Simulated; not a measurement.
A set of 12 reactions (isomerisation), with CCSD(T)/CBS values in kJ/mol:

```csv
reaction,ΔE
`C=C/C=C\C` → `C=C=C(C)C`,48.2
`C[SiH](F)N[SiH2]F` → `CN([SiH2]F)[SiH2]F`,95.6
`CO[SiH2][SiH2]O` → `C[Si](O)(O)[SiH3]`,-134.8
`C=COC(C)=O` → `O=CC1(O)CC1`,79.0
`CO[SiH2][SiH2]O` → `OC[SiH](O)[SiH3]`,91.3
`C=C/C=C\C` → `C=C=CCC`,59.3
`Cc1ccccc1O` → `Cc1cccc(O)c1`,2.6
`Cc1ccccc1O` → `COc1ccccc1`,56.6
`C=C/C=C\C` → `C1=CCCC1`,-54.6
`CO[SiH2][SiH2]O` → `C[SiH](O)[SiH2]O`,-106.0
`C#CC(C)(C)C` → `CC1C=CCC1`,-108.9
`F[SiH](F)O[SiH3]` → `O[Si](F)(F)[SiH3]`,114.9
```

Program: an electronic-structure code. Geometries: PBE0-D4/def2-TZVP. ΔE: electronic, gas phase. CCSD(T)/CBS adds triple-zeta CCSD(T) − MP2 to the extrapolated MP2 energy (def2 sets, frozen cores). This one scheme is used for every species. Double bonds are as drawn, so ΔE can hold a change between cis and trans. Functionals use def2-TZVPP. B3LYP here is the variant with VWN-RPA as its local correlation; programs differ in this. Each species was taken in one conformer, which may not be the lowest.

Problem. Give the mean, mean absolute and largest difference (level minus CCSD(T)/CBS, kJ/mol) for: PBE-D4, r2SCAN-D4, B3LYP-D4, ωB97X-V, B2PLYP, PBE, PBE0, MP2/def2-TZVPP, CCSD/def2-TZVPP, CCSD(T)/def2-TZVPP, HF/def2-QZVPP, HF/CBS(def2), MP2/CBS(def2), CCSD/CBS(def2). (Best estimate.)

Solution. Computed: 
| level | mean | mean absolute | largest |
| --- | --- | --- | --- |
| PBE-D4 | -6.5 | 7.9 | -31.0 |
| r2SCAN-D4 | -2.4 | 4.1 | -11.4 |
| B3LYP-D4 | 2.2 | 5.6 | 17.5 |
| ωB97X-V | -4.3 | 6.6 | -15.4 |
| B2PLYP | 3.0 | 4.7 | 11.2 |
| PBE | -5.5 | 8.2 | -30.4 |
| PBE0 | -6.2 | 7.4 | -24.9 |
| MP2/def2-TZVPP | -0.6 | 4.4 | -11.7 |
| CCSD/def2-TZVPP | 0.3 | 2.7 | 5.1 |
| CCSD(T)/def2-TZVPP | -0.1 | 1.3 | 3.5 |
| HF/def2-QZVPP | 10.9 | 13.8 | 31.3 |
| HF/CBS(def2) | 10.9 | 13.8 | 31.8 |
| MP2/CBS(def2) | -0.4 | 5.3 | -12.3 |
| CCSD/CBS(def2) | 0.4 | 1.6 | 4.0 |

The largest T1 diagnostic in the set is 0.014, for `C=COC(C)=O` (customary mark 0.02).

CCSD(T)/CBS is a level of theory with its own doubt, and the functionals carry their triple-zeta basis error, so these figures describe this set and don't rank the functionals.

Wall times of runs on species here (9 to 16 atoms): PBE-D4/def2-TZVPP single point (19 runs), 2.2 to 13 s each on 2 to 4 threads, plus one NVIDIA H100 GPU for 9 of the runs; r2SCAN-D4/def2-TZVPP single point (19 runs), 2.5 to 14 s each on 2 to 4 threads, plus one NVIDIA H100 GPU for 9 of the runs; MP2/def2-QZVPP single point (18 runs), 3.7 to 44 s each on 2 to 4 threads, plus one NVIDIA H100 GPU for 9 of the runs; PBE0-D4/def2-TZVP vibrational analysis (13 runs), 34 s to 4.5 min each on 2 to 4 threads, plus one NVIDIA H100 GPU for 7 of the runs. They ran on various AMD EPYC, Arm Neoverse and Intel Xeon processors. The hosts and some GPUs were shared, and the program was a development build.
